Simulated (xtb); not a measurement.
Input for xtb:
```
$ xtb mol.xyz --gfn 1 --uhf 1 --etemp 1000 --json

# file mol.xyz
9

C      1.21038693    -0.06406637    -0.15447247
N     -0.03444764     0.29146863    -0.69345432
C     -1.17764586     0.09419832     0.09441112
H      1.69188543    -0.78651789    -0.82594247
H      1.17367087    -0.48123491     0.86338227
H      1.86282087     0.81854994    -0.16149219
H     -0.98869500    -0.34877932     1.08415297
H     -1.88247399    -0.53875757    -0.45942133
H     -1.68933161     1.05710944     0.22084392
```

Problem. What does this run give for the total energy (a free energy at this electronic temperature), partial charges in atom order, dipole moment?

Solution. 
```json
{
  "total energy (a free energy at this electronic temperature)": "-10.5746 Eh",
  "partial_charges_in_atom_order": "C1 0.08, N2 -0.34, C3 0.08, H4 0.04, H5 0.01, H6 0.04, H7 0.01, H8 0.04, H9 0.04",
  "dipole_moment": "1.96 D"
}
```
